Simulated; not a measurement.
Species: Md78+. Configuration: [Ar] 3d5. Calculated with a radial shooting solver on a logarithmic mesh with Libxc functionals: scalar-relativistic Kohn-Sham, r2SCAN, spin-polarised, spherical densities, finite nucleus; open shells are filled with parallel spins first (spin-orbit coupling, left out, can overturn this in heavy ions); meta-GGA in the generalised Kohn-Sham scheme; Fermi nuclear charge, rms radius 5.89 fm (estimated from 0.836 A^(1/3) + 0.57 fm).

Unscreened Slater integrals over Kohn-Sham orbitals (cm^-1). They are taken over the spin-up orbitals.

| integral | value |
|---|---|
| F0(3d,3d) | 1715600 |
| F2(3d,3d) | 886750 |
| F4(3d,3d) | 573680 |
| F0(3d,3p) | 1603800 |
| F2(3d,3p) | 769480 |
| G1(3d,3p) | 824130 |
| G3(3d,3p) | 551710 |
| F0(3d,3s) | 1637300 |
| G2(3d,3s) | 695000 |
| F0(3d,2p) | 2171900 |
| F2(3d,2p) | 653000 |
| G1(3d,2p) | 616410 |
| G3(3d,2p) | 354250 |
| F0(3p,3p) | 1542300 |
| F2(3p,3p) | 764970 |
| F0(3p,3s) | 1566500 |
| G1(3p,3s) | 1019000 |
| F0(3p,2p) | 2050800 |
| F2(3p,2p) | 524820 |
| G0(3p,2p) | 215140 |
| G2(3p,2p) | 236720 |
| F0(3s,3s) | 1595600 |
| F0(3s,2p) | 2078900 |
| G1(3s,2p) | 223330 |
| F0(2p,2p) | 4240700 |
| F2(2p,2p) | 1982200 |

Derived for the open shells (J is the average intra-shell exchange parameter used in DFT+U). 3d: Racah B = F2/49 - 5 F4/441 = 11590 cm^-1, C = 35 F4/441 = 45530 cm^-1, C/B = 3.93, F4/F2 = 0.647, J = (F2 + F4)/14 = 104300 cm^-1.

Run time: the run behind this took 0.15 s on one thread (processor not recorded).
